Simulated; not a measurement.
Reactions of CH8OSiSn, SMILES `CO[SiH2][SnH3]`.

Computed with an electronic-structure code on PBE0-D4/def2-TZVP structures; ΔE is electronic, products minus reactants. CCSD(T)/CBS adds triple-zeta CCSD(T) − MP2 to the extrapolated MP2 energy (def2 sets, frozen cores). This one scheme is used for every species. Open shells (•) are unrestricted, without spin–orbit coupling. def2 core potentials past Kr. For Sn outer-core shells are correlated without core-valence functions, which leaves a few kJ/mol of doubt a bond. Each species was taken in one conformer, which may not be the lowest. Close contacts that the SMILES don't draw, and that count in the energies: Sn···O 2.65 Å in `CC(=O)[O][SnH3]`.

**Question.** Order these by ΔE at CCSD(T)/CBS, lowest first. (Best estimate.)
A. `CO[SiH2][SnH3]` → `CO[SiH2]`• + `[SnH3]`•
B. `CO[SiH2][SnH3]` + CH₃NH₂ → `CN[SiH2]OC` + `[SnH4]`
C. `CO[SiH2][SnH3]` + NH₃ → `N[SiH2][SnH3]` + CH₃OH
D. `CO[SiH2][SnH3]` → `[SiH3][SnH3]` + `C=O`
E. `CO[SiH2][SnH3]` + `OCS` → `SC[O][SnH3]` + `CO[SiH3]`
F. `CO[SiH2][SnH3]` + `CC(=O)O` → `CC(=O)[O][SnH3]` + `CO[SiH3]`
G. `CO[SiH2][SnH3]` → `[CH3][SnH2][SiH2]O`

**Answer.** G (-19.5 kcal/mol), B (-10.9 kcal/mol), F (-6.7 kcal/mol), E (-4.1 kcal/mol), C (+10.7 kcal/mol), D (+44.3 kcal/mol), A (+71.1 kcal/mol).

Largest T1 diagnostic: 0.016, for `CC(=O)[O][SnH3]`.

Wall times of runs on species here (4 to 14 atoms): PBE0-D4/def2-TZVP relaxation (17 runs), 2.4 to 74 s each on 2 to 4 threads, plus one NVIDIA H100 GPU for one of the runs; PBE0-D4/def2-TZVP vibrational analysis (13 runs), 4 s to 3.2 min each on 2 to 4 threads. They ran on various AMD EPYC, Arm Neoverse and Intel Xeon processors (where recorded). Some hosts and some GPUs were shared with other jobs. The program was a development build.
